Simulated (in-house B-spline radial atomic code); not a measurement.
# The hassium ion Hs²⁺: [Rn] 5f14 (6d3/2)4 (6d5/2)1 (6g7/2)1 (an excited or competing configuration)

Method: Dirac-Hartree-Fock, average of the jj configuration, Fermi nucleus of rms radius 5.96664 fm. Calculated with an all-electron radial atomic-structure program (B-spline basis).

Screening seen three ways: the hydrogenic charge with the same mean radius, Z_r = [3n² - l(l+1)]/(2<r>), the one with the same energy, Z_e = n√(-2ε), and Slater's rules. Values are occupation-weighted means over j. An effective charge above Z reflects the relativistic contraction of the inner shells.

```
shell  electrons   ε (eV)  <r> (bohr)     Z_r     Z_e  Slater
   1s          2  -174510     0.01052  142.61  113.25  107.70
   2s          2   -35076     0.04318  138.96  101.55  103.85
   2p          6   -28142     0.04235  118.05   90.96  103.85
   3s          2  -9418.3      0.1138  118.61   78.93   96.75
   3p          6  -7506.9      0.1207  103.57   70.47   96.75
   3d         10  -5820.9      0.1134   92.61   62.05   86.85
   4s          2  -2701.3      0.2446   98.11   56.36   80.25
   4p          6  -2063.9      0.2678   85.89   49.27   80.25
   4d         10  -1437.8      0.2802   74.94   41.12   68.85
   4f         14  -903.26      0.2679   67.20   32.59   57.45
   5s          2  -710.09      0.4915   76.30   36.12   50.35
   5p          6  -496.07      0.5563   65.62   30.19   50.35
   5d         10  -273.52      0.6404   53.87   22.42   36.85
   6s          2  -147.13       1.041   51.88   19.73   18.35
   6p          6  -87.784       1.273   41.63   15.24   18.35
   5f         14  -81.743      0.8003   39.36   12.26   25.45
   6d          5  -35.733       1.797   28.39    9.72    6.60
   6g          1   -3.409        14.6    3.01    3.00       -
```

The least bound orbital is 6g7/2 at -3.409 eV, and it is also the most diffuse (<r> = 14.6 bohr).

For the 1s electron the small component carries 18.8 % of the norm, the zero-frequency Breit interaction raises the level by 914.8 eV, self-energy by 702.7 eV, and vacuum polarisation lowers it by 229.6 eV.

The run behind this took 2.3 s of wall time on one thread (processor not recorded).
